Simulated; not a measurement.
Values are calculated unless marked as measured or tabulated.
Q: Np, 93 electrons, occupied as [Rn] 5f(up 2, down 2) 6d(up 0.5, down 0.5) 7s(up 1, down 1) (fractional occupations, a model configuration). Level of theory: scalar-relativistic Kohn-Sham, PBE, spin-polarised, spherical densities, point nucleus (a radial shooting solver on a logarithmic mesh with Libxc functionals). Some entries of the table are withheld. Estimate them.

orbital  occ.  eigenvalue (eV)  <r> (bohr)  <1/r> (bohr^-1)
1s          2        -119230.3     0.01341            125.5
2s          2        -22386.06     0.05633            29.57
2p          6        -18511.80     0.05269            24.49
3s          2              (1)      0.1454            10.88
3p          6        -4601.289      0.1500            9.458
3d         10        -3690.844      0.1365            8.764
4s          2        -1456.157      0.3145            4.750
4p          6        -1106.407      0.3394            4.163
4d         10        -760.9893      0.3520            3.760
4f         14        -396.8171      0.3473            3.418
5s          2        -326.0009      0.6526            2.149
5p          6        -217.3635      0.7355            1.849
5d         10        -104.6574      0.8615            1.537
6s          2         -49.9561       1.436           0.9186
6p          6         -23.9925       1.781           0.7254
7s          2          -4.3043         (2)           0.3127
5f          4          -4.2718       1.411           0.9591
6d          1          -2.2632       3.251           0.4025

A: 
(1) 3s eigenvalue (eV): -5673.176
(2) 7s <r> (bohr): 3.999

The calculation behind this needed 0.7 s on one thread (processor not recorded).
